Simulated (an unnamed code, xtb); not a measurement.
**CFSiSn−: which of two structures lies lower**

Structure I: a singlet given by its coordinates. Structure II: `F[Si-]=[C]=[Sn]`, a singlet. Both are isolated ions in the gas phase, relaxed with r2SCAN-D4/def2-SVPD.

I (Å):

```json
{"atom": "C", "x (Å)": "-0.8246", "y (Å)": "-0.0603", "z (Å)": "-0.1896"}
{"atom": "F", "x (Å)": "2.3291", "y (Å)": "-0.6619", "z (Å)": "-0.1160"}
{"atom": "Si", "x (Å)": "-2.3468", "y (Å)": "0.6551", "z (Å)": "-0.1005"}
{"atom": "Sn", "x (Å)": "0.5319", "y (Å)": "-1.5651", "z (Å)": "-0.5397"}
```

Close contacts (Å): C1–Si3 1.68, C1–Sn4 2.06, F2–Sn4 2.06.

II (Å):

```json
{"atom": "C", "x (Å)": "-1.0365", "y (Å)": "0.4975", "z (Å)": "-0.2305"}
{"atom": "F", "x (Å)": "0.3090", "y (Å)": "1.3828", "z (Å)": "2.0607"}
{"atom": "Si", "x (Å)": "0.5346", "y (Å)": "1.0527", "z (Å)": "0.3888"}
{"atom": "Sn", "x (Å)": "-2.3604", "y (Å)": "-0.1515", "z (Å)": "-1.5132"}
```

Problem. Which of the two would you expect CCSD(T)/def2-SVPD + ΔMP2/def2-TZVPPD electronic energies to favour?

Solution. Structure II; the calculation gives E(II) − E(I) = −0.336 eV.

The same difference at several levels:

```csv
level,geometry,E(II) − E(I) (eV),departure from the last row (eV),"job, with rough time for the two"
r2SCAN-D4/def2-SVPD,r2SCAN-D4/def2-SVPD,−0.133,+0.204,"optimisation, 3.5 min"
HF/def2-SVPD,r2SCAN-D4/def2-SVPD,−0.006,+0.330,part of the CCSD(T) run
MP2/def2-SVPD,r2SCAN-D4/def2-SVPD,−0.114,+0.222,part of the CCSD(T) run
CCSD(T)/def2-SVPD,r2SCAN-D4/def2-SVPD,−0.072,+0.265,single point
CCSD(T)/def2-SVPD + ΔMP2/def2-TZVPPD,r2SCAN-D4/def2-SVPD,−0.336,,"single point, 2.4 min"
```

HF/def2-SVPD finds them nearly level. The largest departure from CCSD(T)/def2-SVPD + ΔMP2/def2-TZVPPD is that of HF/def2-SVPD, 0.330 eV. Levels run at GFN2-xTB geometries aren't shown. The last row adds to CCSD(T) the change of the MP2 difference between the two basis sets, here −0.265 eV, a large step that makes the value less sure.

With harmonic frequencies from r2SCAN-D4/def2-SVPD (ideal gas, rigid rotor, one conformer each, 298.15 K, 1 atm): on the last row, ΔE + ΔZPE = −0.323 eV. A mode under 50 cm⁻¹ makes harmonic enthalpies and free energies unreliable, so none is given.

The T1 diagnostic of structure II is large, so the coupled-cluster value is less sure. The correlated steps freeze 11 core orbitals; the filled d shell of Sn is correlated, in a basis made for valence electrons. Atoms past krypton carry core potentials in the def2 sets and no spin–orbit term is included. Programs: unnamed code; the last row on 1 thread of AMD EPYC (Zen 3) on a shared host.

Hardware: 14 timed runs behind this (inputs of 4 atoms), on one thread of AMD EPYC (Zen 3). The machines were shared with other jobs. The unnamed code was a development build.
